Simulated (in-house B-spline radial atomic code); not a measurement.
Radial electron density of Hs⁷⁹⁺, [Ar] 3d10 4s1. Computed with an all-electron radial atomic-structure program (B-spline basis): Dirac-Hartree-Fock, average of configuration, Fermi nucleus of rms radius 5.96664 fm.

Columns: r (bohr), 4πr²n(r) (electrons per bohr), bar.

```
0.000185    7.061 #
0.000221    9.115 ##
0.000264    11.65 ##
0.000315    14.74 ###
0.000377    18.58 ####
 0.00045    23.18 #####
0.000537    28.72 ######
0.000641    35.36 #######
0.000766    43.31 #########
0.000914    52.56 ###########
 0.00109    63.29 #############
  0.0013    75.55 ################
 0.00156     89.8 ###################
 0.00186    104.9 ######################
 0.00222      121 ##########################
 0.00265    137.5 #############################
 0.00317    153.5 ################################
 0.00378    167.6 ###################################
 0.00452    178.8 ######################################
 0.00539    185.4 #######################################
 0.00644    186.7 #######################################
 0.00769    182.4 ######################################
 0.00918    173.9 #####################################
   0.011    163.5 ##################################
  0.0131    156.1 #################################
  0.0156    155.3 #################################
  0.0187    164.2 ###################################
  0.0223    180.9 ######################################
  0.0266    198.9 ##########################################
  0.0318    208.7 ############################################
   0.038    202.9 ###########################################
  0.0453    183.7 #######################################
  0.0542    163.5 ##################################
  0.0647    158.2 #################################
  0.0772    170.6 ####################################
  0.0922    184.1 #######################################
    0.11    174.8 #####################################
   0.132    133.9 ############################
   0.157    82.64 #################
   0.188    40.34 #########
   0.224    17.62 ####
   0.267    7.145 ##
   0.319    2.385 #
   0.381   0.5415 
   0.455  0.07049 
   0.544 0.004514 
   0.649 0.0001314 
   0.775 1.41e-06
```

On this grid the curve has 3 maxima, near 0.00644, 0.0318, 0.0922 bohr.

The 4s1/2 radial function P(r) = rR(r), positive near the nucleus, with its small component Q(r) (sign convention: Q ≈ (P' + κP/r)/2c):

```json
{"r (bohr)": "0.000185", "P": "0.2069", "Q": "-0.07883"}
{"r (bohr)": "0.000264", "P": "0.2614", "Q": "-0.1105"}
{"r (bohr)": "0.000377", "P": "0.3258", "Q": "-0.1467"}
{"r (bohr)": "0.000537", "P": "0.4002", "Q": "-0.1883"}
{"r (bohr)": "0.000766", "P": "0.4849", "Q": "-0.2361"}
{"r (bohr)": "0.00109", "P": "0.5761", "Q": "-0.2897"}
{"r (bohr)": "0.00156", "P": "0.669", "Q": "-0.3492"}
{"r (bohr)": "0.00222", "P": "0.7468", "Q": "-0.4094"}
{"r (bohr)": "0.00317", "P": "0.7871", "Q": "-0.4649"}
{"r (bohr)": "0.00452", "P": "0.7513", "Q": "-0.5029"}
{"r (bohr)": "0.00644", "P": "0.5908", "Q": "-0.5053"}
{"r (bohr)": "0.00918", "P": "0.2586", "Q": "-0.4497"}
{"r (bohr)": "0.0131", "P": "-0.25", "Q": "-0.316"}
{"r (bohr)": "0.0187", "P": "-0.8179", "Q": "-0.1062"}
{"r (bohr)": "0.0266", "P": "-1.132", "Q": "0.1267"}
{"r (bohr)": "0.038", "P": "-0.762", "Q": "0.2781"}
{"r (bohr)": "0.0542", "P": "0.4186", "Q": "0.229"}
{"r (bohr)": "0.0772", "P": "1.54", "Q": "-0.001067"}
{"r (bohr)": "0.11", "P": "1.004", "Q": "-0.1867"}
{"r (bohr)": "0.157", "P": "-1.28", "Q": "-0.1227"}
{"r (bohr)": "0.224", "P": "-2.555", "Q": "0.04606"}
{"r (bohr)": "0.319", "P": "-1.445", "Q": "0.06803"}
{"r (bohr)": "0.455", "P": "-0.2636", "Q": "0.01614"}
{"r (bohr)": "0.649", "P": "-0.01143", "Q": "0.0007919"}
```

Cost: a run of the calculation behind this took 0.53 s of wall time on one thread (processor not recorded).
